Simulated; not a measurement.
Species: Si4+. Configuration: [He] 2s2 2p5.75 3d0.25 (fractional occupations, a model configuration). Method: non-relativistic Kohn-Sham, OLYP, spin-unpolarised, spherical densities, point nucleus; computed with a radial shooting solver on a logarithmic mesh with Libxc functionals.

Radial electron density D(r) = 4 pi r^2 rho(r):

```
   r/bohr * D(r) (the largest magnitude, 15.8, reaches the edge; | marks zero)
 0.004557 |*
 0.005138 | *
 0.005793 | *
 0.006531 |  *
 0.007364 |  *
 0.008303 |   *
 0.009437 |    *
  0.01064 |     *
    0.012 |       *
  0.01353 |         *
  0.01525 |           *
   0.0172 |             *
  0.01939 |                *
  0.02186 |                   *
  0.02465 |                       *
  0.02779 |                          *
  0.03133 |                               *
  0.03533 |                                   *
  0.03983 |                                       *
  0.04491 |                                            *
  0.05063 |                                               *
  0.05709 |                                                   *
  0.06489 |                                                     *
  0.07316 |                                                      *
  0.08249 |                                                      *
    0.093 |                                                    *
   0.1049 |                                                 *
   0.1182 |                                             *
   0.1333 |                                         *
   0.1503 |                                     *
   0.1695 |                                  *
   0.1911 |                                *
   0.2154 |                                 *
   0.2429 |                                   *
   0.2739 |                                      *
   0.3088 |                                          *
   0.3482 |                                              *
   0.3925 |                                               *
   0.4461 |                                               *
    0.503 |                                           *
   0.5672 |                                      *
   0.6395 |                               *
    0.721 |                       *
   0.8129 |                *
   0.9166 |          *
    1.033 |      *
    1.165 |   *
    1.314 | *
    1.481 |*
     1.67 |*
    1.883 |*
    2.123 *
    2.394 *
    2.699 *
    3.068 *
    3.459 *
      3.9 *
    4.397 *
    4.957 *
    5.589 *
    6.302 *
```

D(r) has 2 maxima, at r = 0.0749, 0.405 bohr, and minima at 0.197 bohr, inside which lie 2.20 electrons.

Cost: the calculation behind this took 0.05 s of wall time on one thread (processor not recorded).
